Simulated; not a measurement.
Correlation energies from several functionals, in hartree. Species: Hs2+ [Rn] 5f14 6d5 7s1; Tc [Kr] 4d5 5s2; Re+ [Xe] 4f14 5d5 6s1; P4+ [Ne] 3s1. Method: non-relativistic Kohn-Sham, exchange-only B88, spin-polarised, spherical densities, point nucleus; computed with a radial shooting solver on a logarithmic mesh with Libxc functionals. Every spin shell is full or empty, so the densities are truly spherical. Functionals are evaluated on that one density, not self-consistently.

| functional | Hs2+ | Tc | Re+ | P4+ |
|---|---|---|---|---|
| PW92 | -11.557 | -3.9336 | -7.6067 | -0.93624 |
| VWN5 | -11.602 | -3.9516 | -7.6390 | -0.94105 |
| PZ | -11.567 | -3.9259 | -7.6061 | -0.93338 |
| Wigner | -5.6334 | -2.1771 | -3.8527 | -0.55031 |
| Chachiyo | -11.440 | -3.8745 | -7.5186 | -0.92079 |
| PBEsol | -7.7692 | -2.4407 | -4.9807 | -0.48248 |
| P86 | -7.8081 | -2.4412 | -4.9915 | -0.46361 |
| PW91 | -7.4736 | -2.3218 | -4.7727 | -0.45485 |
| AM05 | -10.968 | -3.6508 | -7.1634 | -0.84534 |
| OP (B88) | -5.8054 | -2.0001 | -3.8536 | -0.45194 |
| revTPSS | -7.0240 | -2.1748 | -4.4717 | -0.41738 |
| SCAN | -7.0456 | -2.1577 | -4.4929 | -0.40532 |
| r2SCAN | -7.0451 | -2.1748 | -4.5093 | -0.40916 |
| B95 | -8.7515 | -2.5920 | -5.4991 | -0.49658 |

Time and hardware: 4 timed runs behind this took 0.16 to 0.5 s of wall time each, on one thread (processor not recorded).
